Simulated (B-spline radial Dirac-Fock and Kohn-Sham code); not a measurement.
## Core and valence levels of Fr⁵³⁺

System: francium as Fr⁵³⁺, configuration [Ar] 3d10 4s2 4p4; nuclear rms radius 5.6951 fm (A = 223).

These are calculated numbers from a radial B-spline solver; the model is ΔSCF Dirac-Fock with Breit, self-energy and vacuum polarisation, finite nucleus, configuration average. Correlation energy is missing from these numbers. Energies are counted from the vacuum level. Subshells whose hole state is unreliable or did not converge are left out.

All terms are in eV, carry their sign (relaxation lowers the binding energy) and add up to the binding energy; ⟨r⟩ is the mean radius of the orbital in the initial state.

| subshell | −ε (Koopmans) | relaxation | Gaunt | retardation | self-energy | vacuum polarisation | binding energy | ⟨r⟩ (bohr) |
| --- | --- | --- | --- | --- | --- | --- | --- | --- |
| K | 104768.8 | -60.95 | -439.39 | 42.12 | -273.22 | 63.04 | 104100.4 | 0.015 |
| L1 | 21690.7 | -23.39 | -53.16 | 4.14 | -43.16 | 9.50 | 21584.6 | 0.061 |
| L2 | 20963.0 | -28.22 | -88.40 | 8.71 | -2.69 | 0.88 | 20853.3 | 0.050 |
| M1 | 7481.8 | -4.91 | -11.65 | 1.00 | -10.46 | 2.27 | 7458.0 | 0.157 |
| M2 | 7160.5 | -5.70 | -18.88 | 1.68 | -0.92 | 0.23 | 7136.9 | 0.148 |
| M4 | 5964.6 | -6.38 | -8.92 | 0.91 | 0.67 | -0.11 | 5950.8 | 0.142 |
| M5 | 5819.4 | -5.87 | -6.49 | 0.99 | 0.30 | -0.10 | 5808.2 | 0.147 |
| N1 | 3565.4 | -0.58 | -3.97 | 0.43 | -3.45 | 0.75 | 3558.6 | 0.315 |
| N2,3 | 3268.9 | -0.58 | -4.79 | 0.93 | -0.34 | 0.00 | 3264.2 | 0.333 |

For the deepest level, K (1s), the Breit terms make up -0.382 % of the binding energy, QED -0.202 % and orbital relaxation -0.059 %.

Going to the tabulated ground configuration of the next ion removes an electron from N2,3 (4p), computed at 3264.2 eV. NIST lists 3190 ± 5 eV as the ionisation energy of this species (theoretical), -74.17 eV from the computed value. Where a p, d or f shell is open in either ion the computed value averages over both j values and all terms, while the table refers to the lowest levels; that difference holds spin-orbit splitting (largest in heavy or highly charged ions), term energies where several electrons share open shells, and correlation, and it can reach 10 % or more.
